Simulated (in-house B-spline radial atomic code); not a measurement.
# Binding energies in No

NIST's tabulated ground configuration is [Rn] 5f14 7s2; each binding energy is the energy of the ion with one electron taken from that subshell, relaxed, less that of the parent. Method: Dirac-Hartree-Fock, average of configuration, Fermi nucleus of rms radius 5.89892 fm. Calculated with a radial B-spline atomic code at the basis-set limit. Energies include first-order Breit, QED and recoil terms.

| subshell | X-ray name | binding energy (eV) | -ε (eV) | relaxation (eV) |
| --- | --- | --- | --- | --- |
| 1s | K | 149204 | 150388.9 | 119.5 |
| 2s | L1 | 29234.8 | 29465.2 | 73.0 |
| 2p1/2 | L2 | 28260.1 | 28500.3 | 79.8 |
| 2p3/2 | L3 | 21854.3 | 22008.2 | 71.2 |
| 3s | M1 | 7688 | 7766.3 | 43.9 |
| 3p1/2 | M2 | 7242.6 | 7322.7 | 45.9 |
| 3p3/2 | M3 | 5715.8 | 5773.9 | 41.1 |
| 3d3/2 | M4 | 5034.4 | 5092.2 | 45.3 |
| 3d5/2 | M5 | 4748.8 | 4801.3 | 43.8 |
| 4s | N1 | 2107 | 2139.4 | 23.5 |
| 4p1/2 | N2 | 1898.9 | 1931.2 | 23.8 |
| 4p3/2 | N3 | 1477.4 | 1502.4 | 21.2 |
| 4d3/2 | N4 | 1152.6 | 1176.5 | 21.8 |
| 4d5/2 | N5 | 1078.6 | 1100.9 | 21.0 |
| 4f5/2 | N6 | 649.5 | 671.8 | 22.3 |
| 4f7/2 | N7 | 629.2 | 650.7 | 21.9 |
| 5s | O1 | 497.8 | 511.7 | 11.6 |
| 5p1/2 | O2 | 409.6 | 422.9 | 11.3 |
| 5p3/2 | O3 | 300.9 | 311.2 | 9.6 |
| 5d3/2 | O4 | 171 | 179.9 | 8.6 |
| 5d5/2 | O5 | 154.8 | 162.9 | 8.1 |
| 6s | P1 | 72.35 | 76.07 | 3.29 |
| 6p1/2 | P2 | 43.76 | 47.01 | 2.96 |
| 6p3/2 | P3 | 26.48 | 28.56 | 2.02 |
| 5f5/2 | - | 10.21 | 15.43 | 5.36 |
| 5f7/2 | - | 7.95 | 12.77 | 5.02 |
| 7s | - | 5.47 | 5.70 | 0.21 |

Relaxation = -ε minus the binding energy without Breit, QED and recoil terms.

Emission lines follow as differences of binding energies, with λ = 12398.42 eV·Å / E:

| line | holes | energy (eV) | wavelength (Å) |
| --- | --- | --- | --- |
| K-L3 | 1s → 2p3/2 | 127349.5 | 0.097357 |
| K-L2 | 1s → 2p1/2 | 120943.7 | 0.10251 |
| K-M3 | 1s → 3p3/2 | 143488.0 | 0.086407 |
| L3-M5 | 2p3/2 → 3d5/2 | 17105.5 | 0.72482 |
| L2-M4 | 2p1/2 → 3d3/2 | 23225.7 | 0.53382 |
| L1-M3 | 2s → 3p3/2 | 23519.0 | 0.52717 |
| L3-M1 | 2p3/2 → 3s | 14166.3 | 0.87521 |
| L2-N4 | 2p1/2 → 4d3/2 | 27107.5 | 0.45738 |
| M5-N7 | 3d5/2 → 4f7/2 | 4119.6 | 3.0096 |
| M4-N6 | 3d3/2 → 4f5/2 | 4384.9 | 2.8275 |

Question: What screening constant σ does Moseley's law, E = (3/4)·13.6057 eV·(Z - σ)², need for K-L3?

Answer: σ = -9.71.

Moseley's non-relativistic formula needs a falling, then negative, screening constant for heavy elements, because relativity binds the 1s electron more strongly than the formula allows.

Question: What does it cost to remove both a 3p1/2 and a 4d5/2 electron?

Answer: 8368.9 eV, which is 47.74 eV more than the two single binding energies together.

Question: What does it cost to remove two 6p3/2 electrons?

Answer: 64.07 eV, which is 11.11 eV more than the two single binding energies together.

Question: What does it cost to remove both a 4p1/2 and a 4d3/2 electron?

Answer: 3085 eV, which is 33.47 eV more than the two single binding energies together.

Timing: 41 timed runs behind this needed 1.9 to 2.5 s of wall time each (median 2.1 s), on one thread (processor not recorded).
